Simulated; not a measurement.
Geometry optimisation, DFT LDA, scalar-relativistic, plane waves, PAW.

The input (input.yaml):

```yaml
crystal:
  lattice:
    - [11.518769, 0.0, 0.0]
    - [5.759385, 9.975547, 0.0]
    - [0.0, 0.0, 17.868765]
  atoms:
    - { symbol: H, position: [0.11111111, 0.11111111, 0.05596358] }
    - { symbol: H, position: [0.44444446, 0.11111111, 0.05596358] }
    - { symbol: H, position: [0.77777781, 0.11111111, 0.05596358] }
    - { symbol: H, position: [0.11111111, 0.44444444, 0.05596358] }
    - { symbol: H, position: [0.44444445, 0.44444444, 0.05596358] }
    - { symbol: H, position: [0.7777778, 0.44444444, 0.05596358] }
    - { symbol: H, position: [0.1111111, 0.77777778, 0.05596358] }
    - { symbol: H, position: [0.44444445, 0.77777778, 0.05596358] }
    - { symbol: H, position: [0.77777779, 0.77777778, 0.05596358] }
    - { symbol: Si, position: [0.11111111, 0.11111111, 0.13990894] }
    - { symbol: Si, position: [0.44444446, 0.11111111, 0.13990894] }
    - { symbol: Si, position: [0.77777781, 0.11111111, 0.13990894] }
    - { symbol: Si, position: [0.11111111, 0.44444444, 0.13990894] }
    - { symbol: Si, position: [0.44444445, 0.44444444, 0.13990894] }
    - { symbol: Si, position: [0.7777778, 0.44444444, 0.13990894] }
    - { symbol: Si, position: [0.1111111, 0.77777778, 0.13990894] }
    - { symbol: Si, position: [0.44444445, 0.77777778, 0.13990894] }
    - { symbol: Si, position: [0.77777779, 0.77777778, 0.13990894] }
    - { symbol: Si, position: [-0.11111112, 0.22222222, 0.18377056] }
    - { symbol: Si, position: [0.22222223, 0.22222222, 0.18377056] }
    - { symbol: Si, position: [0.55555557, 0.22222222, 0.18377056] }
    - { symbol: Si, position: [-0.11111113, 0.55555555, 0.18377056] }
    - { symbol: Si, position: [0.22222222, 0.55555555, 0.18377056] }
    - { symbol: Si, position: [0.55555557, 0.55555555, 0.18377056] }
    - { symbol: Si, position: [-0.11111114, 0.88888889, 0.18377056] }
    - { symbol: Si, position: [0.22222221, 0.88888889, 0.18377056] }
    - { symbol: Si, position: [0.55555556, 0.88888889, 0.18377056] }
    - { symbol: Si, position: [-0.11111112, 0.22222222, 0.31535542] }
    - { symbol: Si, position: [0.22222223, 0.22222222, 0.31535542] }
    - { symbol: Si, position: [0.55555557, 0.22222222, 0.31535542] }
    - { symbol: Si, position: [-0.11111113, 0.55555555, 0.31535542] }
    - { symbol: Si, position: [0.22222222, 0.55555555, 0.31535542] }
    - { symbol: Si, position: [0.55555557, 0.55555555, 0.31535542] }
    - { symbol: Si, position: [-0.11111114, 0.88888889, 0.31535542] }
    - { symbol: Si, position: [0.22222221, 0.88888889, 0.31535542] }
    - { symbol: Si, position: [0.55555556, 0.88888889, 0.31535542] }
    - { symbol: Si, position: [0.0, 0.0, 0.35921704] }
    - { symbol: Si, position: [0.33333335, 0.0, 0.35921704] }
    - { symbol: Si, position: [0.66666669, 0.0, 0.35921704] }
    - { symbol: Si, position: [-1.0e-08, 0.33333333, 0.35921704] }
    - { symbol: Si, position: [0.33333334, 0.33333333, 0.35921704] }
    - { symbol: Si, position: [0.66666669, 0.33333333, 0.35921704] }
    - { symbol: Si, position: [-1.0e-08, 0.66666667, 0.35921704] }
    - { symbol: Si, position: [0.33333333, 0.66666667, 0.35921704] }
    - { symbol: Si, position: [0.66666668, 0.66666667, 0.35921704] }
    - { symbol: H, position: [0.33333335, 0.0, 0.44036423] }
    - { symbol: H, position: [0.66666669, 0.0, 0.44036423] }
    - { symbol: H, position: [-1.0e-08, 0.33333333, 0.44036423] }
    - { symbol: H, position: [0.33333334, 0.33333333, 0.44036423] }
    - { symbol: H, position: [0.66666669, 0.33333333, 0.44036423] }
    - { symbol: H, position: [-1.0e-08, 0.66666667, 0.44036423] }
    - { symbol: H, position: [0.33333333, 0.66666667, 0.44036423] }
    - { symbol: H, position: [0.66666668, 0.66666667, 0.44036423] }
    - { symbol: C, position: [0.43300522, 1.11697749, 0.42301552], spin: 1.0 }
magnetization:
  spin_polarized: true
basis:
  ecutwfc: 420.0
kpoints:
  mp_grid: { grid: [1, 1, 1] }
hamiltonian:
  xc: lda
  pseudopotentials: { kind: paw, paw: { folder: soft_1 } }
scf:
  occupations: { method: gaussian, width: 0.05 }
  lower_state_search: "off"
relax:
  f_tol: 0.03
  max_steps: 60
  adjacent_minimum: "off"
  constraints:
    - { sites: [0, 1, 2, 3, 4, 5, 6, 7, 8, 9, 10, 11, 12, 13, 14, 15, 16, 17] }
output:
  write_density: true
  write_potential: true
  elf: true
  volumetric_format: npy
```

Command:

```bash
$ dft run input.yaml --threads 4 --pin off --max-ram 10240MiB --backend cpu --events-out ev --progress --plain --runs-dir out
```

Question: Where does it end, and by what steps?

Answer: The run converged. Limits of this set-up: coarse k mesh, thin slab, slab without dipole correction, PAW files made for another functional, a typed lattice constant that wasn't relaxed here. After 13 steps the energy has fallen by 4.882 eV; C54 moved furthest, 1.47 Å. Joined: Si29–C54 (2.85 → 1.75 Å), Si38–C54 (2.45 → 1.79 Å), Si41–C54 (2.44 → 1.80 Å).

| step | energy less start (eV) | largest force component (eV/Å) | accepted |
| --- | --- | --- | --- |
| 0 | 0.0000 | 1.533 | yes |
| 1 | -0.7248 | 1.789 | yes |
| 2 | -1.3013 | 2.237 | yes |
| 3 | -1.9699 | 2.562 | yes |
| 4 | -2.6566 | 2.473 | yes |
| 5 | -3.3958 | 2.243 | yes |
| 6 | -4.0108 | 1.063 | yes |
| 7 | -4.4255 | 0.580 | yes |
| 8 | -4.6643 | 0.973 | yes |
| 9 | -4.7864 | 0.638 | yes |
| 10 | -4.8396 | 0.338 | yes |
| 11 | -4.8770 | 0.082 | yes |
| 12 | -4.8814 | 0.070 | yes |
| 13 | -4.8824 | 0.024 | yes |

```xyz
54
Lattice="11.5188 0.0000 0.0000 5.7594 9.9755 0.0000 0.0000 0.0000 17.8688" Properties=species:S:1:pos:R:3
H 1.920 1.108 1.000
H 5.759 1.108 1.000
H 9.599 1.108 1.000
H 3.840 4.434 1.000
H 7.679 4.434 1.000
H 11.519 4.434 1.000
H 5.759 7.759 1.000
H 9.599 7.759 1.000
H 13.439 7.759 1.000
Si 1.920 1.108 2.500
Si 5.759 1.108 2.500
Si 9.599 1.108 2.500
Si 3.840 4.434 2.500
Si 7.679 4.434 2.500
Si 11.519 4.434 2.500
Si 5.759 7.759 2.500
Si 9.599 7.759 2.500
Si 13.439 7.759 2.500
Si 0.003 2.223 3.203
Si 3.834 2.216 3.155
Si 7.679 2.218 3.239
Si 1.916 5.539 3.209
Si 5.762 5.518 3.273
Si 9.600 5.544 3.224
Si 3.848 8.861 3.229
Si 7.700 8.880 3.270
Si 11.518 8.866 3.239
Si -0.062 2.240 5.508
Si 3.574 2.348 5.418
Si 7.788 2.138 5.558
Si 1.897 5.588 5.517
Si 5.758 5.353 5.616
Si 9.582 5.562 5.543
Si 3.958 8.782 5.550
Si 7.875 8.989 5.608
Si 11.655 8.827 5.561
Si 0.095 0.017 6.045
Si 4.249 0.027 6.642
Si 7.829 -0.072 6.293
Si 1.759 3.417 6.272
Si 5.981 3.041 6.639
Si 9.604 3.355 6.278
Si 3.873 6.560 6.291
Si 7.674 6.670 6.287
Si 11.515 6.634 6.273
H 3.926 -0.546 7.994
H 7.782 -0.054 7.797
H 1.891 3.332 7.764
H 6.361 3.544 8.007
H 9.641 3.326 7.781
H 3.809 6.604 7.793
H 7.724 6.648 7.791
H 11.544 6.621 7.777
C 10.484 11.732 6.594
```

Whether the end is a true minimum wasn't checked by a vibrational analysis.

Run time: 3.9 min on 4 threads of Arm Neoverse V2, with other jobs on the host, peak memory 1.9 GiB.
